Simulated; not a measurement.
Reactions of `COC(O)S`.

Calculated with an electronic-structure code (gas phase, PBE0-D4/def2-TZVP geometries, no zero-point term in ΔE). CCSD(T)/CBS is the MP2 limit (def2-TZVPP, def2-QZVPP) plus CCSD(T) − MP2 in def2-TZVPP, frozen cores. This one scheme is used for every species, atoms too. Functionals use def2-TZVPP. Open shells (•) are unrestricted, without spin–orbit coupling. Spin–orbit coupling would lower the free atoms: a little for C, O, S. For Se outer-core shells are correlated without core-valence functions, so the limit isn't a true one: a few kJ/mol of doubt a bond, and 10 to 20 or more in all where bonds break to atoms. Scalar relativity is left out up to krypton. One conformer a species, not always the lowest.

```csv
reaction,CCSD(T)/CBS(def2) (kJ/mol)
`COC(O)S` + H₂ → `COCS` + H₂O,-83
`COC(O)S` → 2 C• + 6 H• + 2 O• + S•,4030
`COC(O)S` + H₂Se → `COC(O)[SeH]` + H₂S,0
`COC(O)S` → `CSC(O)O`,-48
`COC(O)S` + NH₃ → `COC(N)O` + H₂S,?
`COC(O)S` + H₂ → `OCS` + CH₃OH,?
`COC(O)S` + CH₃SH → `CSC(O)S` + CH₃OH,-3
`COC(O)S` + CH₄ → `COC(C)S` + H₂O,?
`COC(O)S` → `CS(C)(=O)=O`,-33
```

Question: Fill in the missing values. (Estimate.)

Answer: Computed: `COC(O)S` + NH₃ → `COC(N)O` + H₂S: -18.5 kJ/mol; `COC(O)S` + H₂ → `OCS` + CH₃OH: -51.8 kJ/mol; `COC(O)S` + CH₄ → `COC(C)S` + H₂O: -32.5 kJ/mol.

Largest T1 diagnostic: 0.015, for `CS(C)(=O)=O`.

Wall times of runs on species here (2 to 13 atoms): PBE0-D4/def2-TZVPP single point (17 runs), 0.05 to 7 s each; MP2/def2-QZVPP single point (8 runs), 7.5 to 37 s each. They ran on 2 to 4 threads of various AMD EPYC, Arm Neoverse and Intel Xeon processors (where recorded). Some hosts were shared, so the times are rough. The program was a development build.
